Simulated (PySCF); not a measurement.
Intended: C₄H₅ (SMILES [C]1=CCC1), doublet (typed; the unrestricted solution is spin-contaminated), at a GFN2-xTB geometry, DF-MP2/cc-pVDZ in PySCF.

Input for PySCF:
```python
from pyscf import gto, scf, mp

mol = gto.Mole()
mol.atom = '''
    C    -0.022051   -0.684734    0.841151
    C    -0.008266    0.634910    0.883504
    C     0.002013   -0.841773   -0.653042
    C     0.018743    0.708253   -0.634532
    H    -0.012904    1.395506    1.636918
    H    -0.886901   -1.293610   -1.086114
    H     0.895190   -1.313212   -1.055354
    H     0.928429    1.145819   -1.043477
    H    -0.866448    1.165562   -1.074458
'''
mol.basis = 'cc-pvdz'
mol.charge = 0
mol.spin = 1
mol.verbose = 4
mol.build()

mf = scf.UHF(mol)
mf = mf.density_fit(auxbasis='def2-universal-jkfit')
mf.kernel()

pt = mp.MP2(mf)
pt.kernel()
print('E(MP2) = %.10f' % pt.e_tot)
```

Output, abridged:

```
PySCF version 2.14.0

[INPUT] verbose = 4
[INPUT] num. atoms = 9
[INPUT] num. electrons = 29
[INPUT] charge = 0
[INPUT] spin (= nelec alpha-beta = 2S) = 1
[INPUT] symmetry False subgroup None
[INPUT] Mole.unit = angstrom
[INPUT] Symbol           X                Y                Z      unit          X                Y                Z       unit  Magmom
[INPUT]  1 C     -0.022051000000  -0.684734000000   0.841151000000 AA   -0.041670350773  -1.293959728178   1.589545019404 Bohr   0.0
[INPUT]  2 C     -0.008266000000   0.634910000000   0.883504000000 AA   -0.015620476146   1.199806013748   1.669580589958 Bohr   0.0
[INPUT]  3 C      0.002013000000  -0.841773000000  -0.653042000000 AA    0.003804018689  -1.590720429054  -1.234070527838 Bohr   0.0
[INPUT]  4 C      0.018743000000   0.708253000000  -0.634532000000 AA    0.035419136753   1.338404196902  -1.199091697273 Bohr   0.0
[INPUT]  5 H     -0.012904000000   1.395506000000   1.636918000000 AA   -0.024385025911   2.637124145187   3.093326708371 Bohr   0.0
[INPUT]  6 H     -0.886901000000  -1.293610000000  -1.086114000000 AA   -1.675999989603  -2.444568611999  -2.052458000056 Bohr   0.0
[INPUT]  7 H      0.895190000000  -1.313212000000  -1.055354000000 AA    1.691663929449  -2.481611023492  -1.994330024464 Bohr   0.0
[INPUT]  8 H      0.928429000000   1.145819000000  -1.043477000000 AA    1.754476536104   2.165284098323  -1.971885747283 Bohr   0.0
[INPUT]  9 H     -0.866448000000   1.165562000000  -1.074458000000 AA   -1.637349421177   2.202592961200  -2.030431352348 Bohr   0.0

nuclear repulsion = 106.576410849016
number of shells = 35
number of NR pGTOs = 139
number of NR cGTOs = 81
basis = cc-pvdz
ecp = {}

******** <class 'pyscf.df.df_jk.DFUHF'> ********
method = DFUHF
initial guess = minao
damping factor = 0
level_shift factor = 0
DIIS = <class 'pyscf.scf.diis.CDIIS'>
diis_start_cycle = 1
diis_space = 8
diis_damp = 0
SCF conv_tol = 1e-09
SCF conv_tol_grad = None
SCF max_cycles = 50
direct_scf = False
number electrons alpha = 15  beta = 14
Set gradient conv threshold to 3.16228e-05
******** <class 'pyscf.df.df.DF'> ********
auxbasis = def2-universal-jkfit
init E= -155.240579127282

cycle= 1 E= -154.19457964153  delta_E= 1.05  |g|= 0.252  |ddm|= 2.03
cycle= 2 E= -154.248919461683  delta_E= -0.0543  |g|= 0.109  |ddm|= 0.329
cycle= 3 E= -154.258016747233  delta_E= -0.0091  |g|= 0.0477  |ddm|= 0.122
cycle= 4 E= -154.261180400122  delta_E= -0.00316  |g|= 0.0204  |ddm|= 0.0697
cycle= 5 E= -154.262324240276  delta_E= -0.00114  |g|= 0.014  |ddm|= 0.0474
cycle= 6 E= -154.262906761459  delta_E= -0.000583  |g|= 0.0111  |ddm|= 0.0321
cycle= 7 E= -154.263476283112  delta_E= -0.00057  |g|= 0.01  |ddm|= 0.0348
cycle= 8 E= -154.264476357126  delta_E= -0.001  |g|= 0.00813  |ddm|= 0.0678
cycle= 9 E= -154.26562963421  delta_E= -0.00115  |g|= 0.0027  |ddm|= 0.158
cycle= 10 E= -154.265578665947  delta_E= 5.1e-05  |g|= 0.0024  |ddm|= 0.0356
cycle= 11 E= -154.265640174289  delta_E= -6.15e-05  |g|= 0.000579  |ddm|= 0.0341
cycle= 12 E= -154.265638952102  delta_E= 1.22e-06  |g|= 0.000526  |ddm|= 0.00691
cycle= 13 E= -154.265640980077  delta_E= -2.03e-06  |g|= 0.000112  |ddm|= 0.00542
cycle= 14 E= -154.265641006911  delta_E= -2.68e-08  |g|= 4.05e-05  |ddm|= 0.000764
cycle= 15 E= -154.265641014271  delta_E= -7.36e-09  |g|= 1.68e-05  |ddm|= 0.000312
cycle= 16 E= -154.265641014469  delta_E= -1.98e-10  |g|= 8.41e-06  |ddm|= 7.15e-05
Extra cycle  E= -154.265641014587  delta_E= -1.18e-10  |g|= 6.04e-06  |ddm|= 1.3e-05
converged SCF energy = -154.265641014587  <S^2> = 0.92911026  2S+1 = 2.1717369

******** <class 'pyscf.mp.dfump2.DFUMP2'> ********
nocc = (np.int64(15), np.int64(14)), nmo = (81, 81)
E(DFUMP2) = -154.774837250067  E_corr = -0.509196235480429
E(SCS-DFUMP2) = -154.766445554956  E_corr = -0.500804540369846
E_corr(same-spin) = -0.127189548700003
E_corr(oppo-spin) = -0.382006686780426
E(MP2) = -154.7748372501
```

### Question
Diagnose this run.

### Answer
frozen was left out, so core electrons are correlated in a valence basis. The run ends without an error, but with the wrong result: -154.77484 Eh against -154.76504 Eh for the correct input (-6.15 kcal/mol). Signs: MP2 correlation energy -0.5092 Eh in place of -0.4994 Eh. Mend: frozen=4.
```diff
-pt = mp.MP2(mf)
+pt = mp.MP2(mf, frozen=4)
 pt.kernel()
```
